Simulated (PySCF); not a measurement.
Input for PySCF:
```python
from pyscf import gto, scf, dft, tdscf

mol = gto.M(
    atom='''
N     1.144349   -1.060362   -0.251063
C     0.119105   -0.235394   -0.050813
N    -1.237695   -0.947136   -0.141833
S     0.093242    1.340962    0.261319
H     1.064422   -2.047133   -0.442946
H     2.075682   -0.672325   -0.208428
H    -1.955910   -0.223575    0.027200
H    -1.338686   -1.685851    0.570243
H    -1.398583   -1.361652   -1.072018
''',
    basis='6-31g',
    charge=1,
    spin=0,
    verbose=4,
)

mf = dft.RKS(mol)
mf.xc = 'm062x'
mf.kernel()
td = mf.TDDFT()
td.nstates = 5
td.kernel()
td.analyze()
```

**Question.** What does this run give for the excitation energies found, HOMO-LUMO gap, nuclear repulsion energy, number of basis functions, lowest excitation energy found, total energy?

**Answer.** 
```json
{
  "excitation_energies_found": "3.62, 5.66, 6.95, 6.99, 7.44 eV",
  "HOMO-LUMO gap": "7.70 eV",
  "nuclear_repulsion_energy": "165.9786 Eh",
  "number_of_basis_functions": "50",
  "lowest_excitation_energy_found": "3.62 eV",
  "total_energy": "-548.3619 Eh"
}
```
